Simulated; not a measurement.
HF2, charge -1, singlet, geometry from GFN2-xTB (a gas-phase anion, which may not be bound at this level); CASSCF(2,2)/STO-3G run with an electronic-structure code.

Here is a job for the program.
Input:
```yaml
crystal:
  periodic: [false, false, false]
  atoms:
    - {symbol: F, position_ang: [-0.00000000, -0.00000000, -1.14069936]}
    - {symbol: H, position_ang: [0.00000000, 0.00000000, 0.00000000]}
    - {symbol: F, position_ang: [0.00000000, 0.00000000, 1.14069936]}
basis:
  gaussian:
    orbitals: STO-3G
hamiltonian:
  xc: hf
total_charge: -1
magnetization: {spin_polarized: false}
correlation: {active_space: {window: {electrons: 2, orbitals: 2}}}
```

What the program printed (banner, timings and long lists left out):

```
Functional definition: HF
144 factors; integrals over basis functions are off by at most 8.0e-6 eV
mean field evaluation 1: about -5342.6137 eV, gradient 1.1e1 eV
mean field evaluation 2: about -5342.6578 eV, gradient 1.1e1 eV
mean field evaluation 4: about -5343.1800 eV, gradient 8.1e-2 eV
mean field evaluation 8: about -5343.1796 eV, gradient 8.5e-5 eV
mean field -5343.17956614 eV, -196.3582273184 hartree, gradient 2.9e-6 eV, S^2 0.000000; 0 other end points of the search recorded, 0 dependent functions left out
reference -5343.17956614 eV, -196.3582273184 hartree; 10, 10 occupied and 1, 1 virtual orbitals, 144 factors
state -5343.76515174 eV, -196.3797471925 hartree
Total energy: -5343.76515174 eV, -196.3797471925 hartree
```
